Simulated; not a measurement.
Reactions of AlFH₄SSi (`[F][Al]([SiH3])[SH]`).

Program: an electronic-structure code. Geometries: PBE0-D4/def2-TZVP. ΔE: electronic, gas phase. CBS: MP2 limit from def2 TZ/QZ plus the TZ coupled-cluster correction, frozen cores. This one scheme is used for every species. DFT in def2-TZVPP. def2 core potentials past Kr. For Se, Te outer-core shells are correlated without core-valence functions, which leaves a few kJ/mol of doubt a bond. Scalar relativity is left out up to krypton. One conformer a species, not always the lowest. Close contacts that the SMILES don't draw, and that count in the energies: H···Al 2.02 Å in `B[NH][Al]([F])[SH]`.

| reaction | MP2/CBS(def2) (kJ/mol) | PBE0-D4 (kJ/mol) | CCSD(T)/CBS(def2) (kJ/mol) |
| --- | --- | --- | --- |
| `[F][Al]([SiH3])[SH]` + `C=CC=[Se]` → `C=[CH][Al]([F])[SiH3]` + `SC=[Se]` | 114 | 111 | 116 |
| `[F][Al]([SiH3])[SH]` + `O[SiH3]` → SiH₄ + `[F][Al]([SH])[O][SiH3]` | -158 | -132 | -150 |
| `[F][Al]([SiH3])[SH]` + `COC(F)[TeH]` → `C[O][Al]([F])[SH]` + `FC([SiH3])[TeH]` | -166 | -131 | -151 |
| `[F][Al]([SiH3])[SH]` + `N=CCl` → `N=[CH][Al]([F])[SH]` + `[SiH3]Cl` | -130 | -101 | -121 |
| `[F][Al]([SiH3])[SH]` + `C=C=C(N)F` → `C=C=C(N)[SiH3]` + `[F][Al]([F])[SH]` | -279 | -228 | -257 |
| `[F][Al]([SiH3])[SH]` + `BN` → `B[NH][Al]([F])[SH]` + SiH₄ | -69 | -47 | -61 |
| `[F][Al]([SiH3])[SH]` + `N=[C](F)[AlH2]` → `[F][Al]([F])[SH]` + `N=[C]([AlH2])[SiH3]` | -195 | -152 | -181 |
| `[F][Al]([SiH3])[SH]` + `NC(Cl)=[Se]` → `[SiH3]NC(Cl)=[Se]` + `[F][AlH][SH]` | -50 | -21 | -39 |
| `[F][Al]([SiH3])[SH]` + `C[SiH](O)O` → `C[SiH](O)O[SiH3]` + `[F][AlH][SH]` | -103 | -76 | -95 |
| `[F][Al]([SiH3])[SH]` + `COBS` → `[SiH3]OBS` + `[CH3][Al]([F])[SH]` | -189 | -155 | -174 |

Largest T1 diagnostic: 0.018, for `C=CC=[Se]`.

Wall-clock times of runs on species here (5 to 13 atoms): PBE0-D4/def2-TZVPP single point (28 runs), 0.45 to 5.5 s each on 2 to 4 threads, plus one NVIDIA H100 GPU for one of the runs; PBE0-D4/def2-TZVP vibrational analysis (25 runs), 9 s to 3.1 min each on 2 to 4 threads. They ran on various AMD EPYC, Arm Neoverse and Intel Xeon processors (where recorded). Some hosts and some GPUs were shared, so the times are rough. The program was a development build.
